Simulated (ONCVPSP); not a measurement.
# Scattering properties, ONCV potential for neodymium (Nd)

neodymium, optimised norm-conserving Vanderbilt (ONCV), made with ONCVPSP 4.0.1 (PBE, fully relativistic). Core [Kr] 4d10, reference 4f3 5s2 5p6 5d1 6s2. Waves: 5s+6s: rc 2.65 bohr, ncon 4, nbas 7, qcut 4.4 1/bohr, 3 projectors, debl 3.4 Ha; 5p: rc 2.55 bohr, ncon 4, nbas 8, qcut 5.9 1/bohr, 2 projectors, debl 3.6 Ha; 5d: rc 3.15 bohr, ncon 5, nbas 10, qcut 5.4 1/bohr, 2 projectors, debl 0.5 Ha; 4f: rc 1.70 bohr, ncon 4, nbas 9, qcut 10.4 1/bohr, 2 projectors, debl 1.3 Ha. Local part: polynomial inside 1.50 bohr (lpopt 5, dvloc0 0 Ha). Core correction: Teter function, fcfact 1.5, rcfact 1.35.

Open shells are filled in proportion to 2j + 1.

The phase is arctan(r·R′/R) of the radial function R(r), unwrapped; energies in Ha, scanned from -3 to 5 Ha. A pole is an energy at which the radial function vanishes at the test radius. The pseudo phase is shifted by a multiple of π to meet the all-electron one at the reference energy, and phase errors are pseudo minus all-electron; the curves can meet again beyond the range given. Levels narrower than the energy grid can be missing from the lists of poles.

```
channel  radius (bohr)  reference energy (Ha)  poles, all-electron      poles, pseudo  unbroken range about the reference energy with phases within 0.05 rad  phase error 1 Ha above the reference energy (rad)
      s           2.68                  -0.14          -1.52, 2.04  -1.52, 2.04, 4.47                                                              below 4.0                                             -0.000
   p3/2           2.59                  -0.87          -0.62, 3.22        -0.62, 3.22                                                              below 4.7                                             -0.003
   p1/2           2.59                  -0.99          -0.79, 2.99        -0.79, 2.99                                                              below 4.5                                             -0.003
   d5/2           3.19                  -0.10           0.19, 2.52         0.19, 2.50                                                              below 3.5                                             -0.001
   d3/2           3.19                  -0.11           0.17, 2.48         0.17, 2.46                                                              below 3.5                                             -0.001
   f7/2           1.72                  -0.25                 0.05               0.05                                                        the whole range                                             +0.000
   f5/2           1.72                  -0.26                 0.02               0.02                                                        the whole range                                             +0.000
```

Note: no bound ghost flagged; GHOST(+) flagged for s at 121.6 eV.

Phases in the s channel:

```
E (Ha)  all-electron   pseudo
 -2.98         1.354    1.354
 -2.54         1.314    1.314
 -2.10         1.219    1.219
 -1.66        -1.016   -1.016
 -1.22        -1.778   -1.778
 -0.78        -1.938   -1.938
 -0.34        -2.245   -2.245
  0.10        -3.321   -3.321
  0.54        -4.257   -4.257
  0.98        -4.513   -4.513
  1.42        -4.623   -4.623
  1.86        -4.690   -4.690
  2.30        -4.743   -4.743
  2.74        -4.797   -4.798
  3.18        -4.870   -4.870
  3.62        -5.013   -5.014
  4.06        -5.577   -5.630
  4.50        -7.225   -8.249
  4.94        -7.596  -10.696
```

Cost: the ONCVPSP run behind this took 15 s on one thread (processor not recorded).
